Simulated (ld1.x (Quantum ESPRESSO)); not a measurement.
**Pseudopotential generation for einsteinium (Es): PAW, LDA (PZ), scalar-relativistic.**

```
Element                 : Es (Z = 99)
Generator               : ld1.x (Quantum ESPRESSO) 7.5
Type                    : PAW
Functional              : LDA (PZ)
Relativity              : scalar-relativistic
Frozen core             : [Xe] 4f14 5d10
Valence charge          : 21
Reference configuration : 5f11 6s2 6p6 6d0 7s2 7p0
Partial waves           : 6s (bound): rcut 1.75, rcutus 2.40 bohr; 7s (bound): rcut 1.75, rcutus 2.40 bohr; 6p (bound): rcut 2.45, rcutus 2.90 bohr; 7p (bound, empty): rcut 2.45, rcutus 2.90 bohr; 6d (bound, empty): rcut 3.55, rcutus 3.85 bohr; 6d channel at 1.45 Ry: rcut 3.55, rcutus 3.85 bohr; 5f (bound): rcut 1.25, rcutus 1.45 bohr; 5f channel at 3.35 Ry: rcut 1.25, rcutus 1.45 bohr
Local potential         : all-electron potential smoothed inside 1.80 bohr (lloc = -2)
Core correction         : Bessel-smoothed model core, default radius (core density twice the valence density)
Augmentation charge     : GAUSS, radius 0.95 bohr
```

What the tests gave:

| Quantity | Value |
| --- | --- |
| Configuration tests | test run stopped at test 4 of 9 (negative rho), 2 before it not solved; not counted: 5f11 6s2 6p6 6d0 7s0 7p0 (solver errors, printed error -3156 eV); 5f10 6s2 6p6 6d0 7s0 7p0 (solver errors, printed error -3056 eV) |
| Lowest eigenvalue of the overlap operator | -0.12 (p channel); it is negative, so in a basis up to 400 Ry S is not positive definite and the file is unfit for use |

The ghost test of this file was not conclusive. Its overlap operator is not positive definite in a basis up to 400 Ry (lowest eigenvalue p -0.12), so the file is unfit for use: the generalised eigenproblem breaks down once the basis is large enough, and its test numbers describe a broken file.

Generation and tests took about 4.1 s on one core of a shared server CPU.
